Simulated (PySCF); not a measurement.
**Bonding in CF3C≡CCF3**

Species: CF3C≡CCF3, C₄F₆.
SMILES with atom numbers: `[F:1][C:2]([F:3])([F:4])[C:5]#[C:6][C:7]([F:8])([F:9])[F:10]`

Cartesian coordinates in Å at the PBE0-D3(BJ)/def2-TZVP level; atoms count from 1:
```
atom  x, y, z in Å
F1     2.051   -0.584   -1.868
C2     1.478   -1.191   -0.830
F3     2.424   -1.450    0.071
F4     0.979   -2.351   -1.252
C5     0.426   -0.349   -0.249
C6    -0.427    0.338    0.228
C7    -1.469    1.184    0.821
F8    -2.141    0.518    1.759
F9    -0.934    2.266    1.385
F10   -2.337    1.586   -0.104
```

Bond orders from the PBE0/pcSseg-2 density (PySCF). Isolated species at its PBE0-D3(BJ)/def2-TZVP geometry, gas phase.

Q: Where do the orders between heavy atoms depart from those drawn in the SMILES?

A: The largest departure is 0.076, at C5–C6 (drawn triple, 2.924).

Q: Set the Mayer orders of the bonds beside their lengths.

A: 
```
  bond  drawn as  length (Å)  Mayer order
 F1–C2    single       1.331        1.013
 C2–F3    single       1.332        1.013
 C2–F4    single       1.331        1.013
 C2–C5    single       1.467        0.990
 C5–C6    triple       1.194        2.924
 C6–C7    single       1.467        0.990
 C7–F8    single       1.332        1.013
 C7–F9    single       1.332        1.013
C7–F10    single       1.332        1.013
```

Bonds between the same two heavy elements. C–F: all 6 within 0.02 of one another (1.013 to 1.013). C–C: lowest C2–C5 and C6–C7 (0.990, 1.467 Å), highest C5–C6 (2.924, 1.194 Å). Bonds named together lie within 0.004.

Q: Sum the orders of all bonds at each heavy atom with more than one neighbour and set the sums beside the valence in the SMILES.

A: C2 4.029 (drawn 4), C5 3.914 (drawn 4), C6 3.914 (drawn 4), C7 4.029 (drawn 4). Orders between atoms that aren't bonded are not in these sums.

For a closed shell the Mayer order of atoms A and B is Σ (PS)μν (PS)νμ over the basis functions μ on A and ν on B, with P the density and S the overlap matrix.

The run behind these numbers computed NMR shieldings as well. The run took 37 s of wall time on one thread, AMD EPYC 9R45 (x86_64), shared host with 96 logical CPUs at a one-minute load of 41, and the process peaked at 1.5 GiB of memory.
